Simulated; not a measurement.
Ce I, 58 electrons, occupied as [Xe] 4f1 5d0.5 6s2 6p0.5 (fractional occupations, a model configuration). Calculated with a radial shooting solver on a logarithmic mesh with Libxc functionals: Dirac Kohn-Sham, PBE, spin-unpolarised, spherical densities, point nucleus; open shells fill j = l - 1/2 first.

Normalised radial functions P(r) = r R(r) (large component), r in bohr:

```
   r/bohr * 5d5/2, o 6p1/2 (the largest magnitude, 0.631, reaches the edge; | marks zero, & curves that meet)
 0.002621                             &
 0.004202                             &
 0.006736                             &
   0.0108                             *o
  0.01745                             *o
  0.02798                             * o
  0.04486                             |*o
  0.07192                             | o *
   0.1153                            o|      *
   0.1848                         o   |      *
   0.2963                             &
   0.4789                  *          |    o
   0.7678                      *      o
    1.231                    o        |            *
    1.973                           o |                          *
    3.164                             |              o      *
    5.072                             |         *         o
    8.132                             | *        o
    13.14                             * o
```

5d5/2 (empty): eigenvalue -3.904 eV, 2 radial nodes at r = 0.299, 0.926 bohr, <r> = 2.85 bohr, 90 % of the charge inside 4.52 bohr. 6p1/2: eigenvalue -1.889 eV, 4 radial nodes at r = 0.102, 0.307, 0.767, 2.07 bohr, <r> = 5.44 bohr, 90 % of the charge inside 8.10 bohr.

Timing: the run behind this needed 0.23 s on one thread (processor not recorded).
